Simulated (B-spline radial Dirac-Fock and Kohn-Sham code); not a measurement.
**Subshell cross sections of Cf²⁺, photon energy 600 eV**

System: californium as Cf²⁺ in the configuration [Rn] 5f10.

Calculated with a B-spline atomic structure program, using the independent-particle Dirac-Slater model, thresholds from Dirac-Fock. The asymmetry parameter β is from the dipole term alone. Kinetic energies are from the vacuum level. Open shells are spread statistically over j, without multiplet splitting.

```
subshell  electrons  binding (eV)  kinetic (eV)  σ (kb)      β
   4f5/2          6         557.6         42.40     189   1.69
   4f7/2          8         541.8         58.25     551   1.51
      5s          2         441.1         158.9    32.8   0.59
   5p1/2          2         361.8         238.2    25.6  -0.01
   5p3/2          4         278.8         321.2     125   0.17
   5d3/2          4         160.6         439.4    90.1  -0.27
   5d5/2          6         148.1         451.9     155   0.30
   5f5/2       4.29         22.79         577.2     123   0.51
   5f7/2       5.71         21.06         578.9     161   0.57
      6s          2         78.99         521.0    9.01   1.07
   6p1/2          2         53.61         546.4    5.24   0.18
   6p3/2          4         39.96         560.0    21.3   0.57
```

Branching ratios of the spin-orbit partners (statistical value in brackets): 4f 2.91 (1.33), 5p 4.91 (2.00), 5d 1.72 (1.50), 5f 1.31 (1.33), 6p 4.07 (2.00).
